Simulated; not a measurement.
Neutral livermorium, configuration [Rn] 5f14 6d10 7s2 7p4 (a chosen configuration; the ground configuration is not known). All-electron calculation, Dirac Kohn-Sham, PBEsol, spin-unpolarised, spherical densities, finite nucleus; open shells are shared between the two j in proportion to 2j + 1; Fermi nuclear charge, rms radius 6.12 fm (estimated from 0.836 A^(1/3) + 0.57 fm). Program: a radial shooting solver on a logarithmic mesh with Libxc functionals.

X-ray form factor f0, the Fourier transform of the density (f0(0) = 116):

sin(theta)/lambda (1/angstrom)  f0 (electrons)
0.05                                   114.294
0.1                                    110.045
0.15                                   104.717
0.2                                     99.182
0.25                                    93.791
0.3                                     88.683
0.4                                     79.516
0.5                                     71.731
0.6                                     65.121
0.8                                     54.582
1                                       46.704
1.25                                    39.519
1.5                                     34.266
2                                       26.494

Time and hardware: the calculation behind this needed 0.29 s of wall time on one thread (processor not recorded).
